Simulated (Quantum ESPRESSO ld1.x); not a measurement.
Values are calculated unless marked as measured or tabulated.
Task: The aim is the polonium ion Po+ in [Hg] 6p3. What will ld1.x (Quantum ESPRESSO 7.5) do with this input?

```
 &input
    zed=84.0,
    iswitch=1,
    rel=1,
    lsd=1,
    dft='PW',
    config='[Hg] 6p3',
    isic=1,
    latt=1,
    prefix='ld1',
    max_out_wfc=37,
    file_charge='ld1.rho',
 /
```

Result: Refused. The program stops in ld1_readin with "isic and latter correction not allowed": the two corrections exclude each other.

Output (excerpt):

```
     Program LD1 v.7.5 starts

 %%%%%%%%%%%%%%%%%%%%%%%%%%%%%%%%%%%%%%%%%%%%%%%%%%%%%%%%%%%%%%%%%%%%%%%%%%%%%%
     Error in routine ld1_readin (1):
     isic and latter correction not allowed
 %%%%%%%%%%%%%%%%%%%%%%%%%%%%%%%%%%%%%%%%%%%%%%%%%%%%%%%%%%%%%%%%%%%%%%%%%%%%%%

     stopping ...
```

Run on one thread of a shared host, so times are rough (Intel(R) Xeon(R) Processor @ 2.60GHz): 0.3 s of CPU time, 0.68 s wall.
